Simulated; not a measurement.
One composition, many first guesses: [MoF5]+, drawn as [F][Mo+]([F])([F])([F])[F]. Multiplicity 1 throughout.

Atoms are numbered as in this geometry, which each start damages in one way:

```xyz
6

Mo     0.0004     0.0001    -0.0002
F      1.1338    -0.6899     1.0574
F     -1.1343     0.6887    -1.0573
F      0.2040     1.5270     0.7770
F      0.9959    -0.4230    -1.3439
F     -1.1997    -1.1030     0.5669
```
Charge +1, spin multiplicity 1.

Level of theory: PBE0/def2-TZVP with def2 ECPs, restricted.

```tsv
	start	first stationary point	final structure	point group	ΔE (kcal/mol)
A	positions of Mo1 and F6 exchanged	minimum	same bonds	D3h	0.0
B	bond Mo1-F5 stretched by 0.9 A	minimum	same bonds	D3h	0.0
C	bond Mo1-F2 stretched by 0.9 A	minimum	same bonds	D3h	0.0
D	all coordinates scaled by 0.88	minimum	same bonds	D3h	0.0
```

ΔE is the electronic energy of the final structure above the lowest one found. Bonds are judged by distance (1.2 times the sum of covalent radii, 1.32 for bridging hydrogen, 1.5 where pieces are held stiffly; atoms across a flat four-ring of two O, N, S or halogen bridges, and doubly bridged s-block atoms, are not joined). A few starts can't show that the lowest structure is among them.
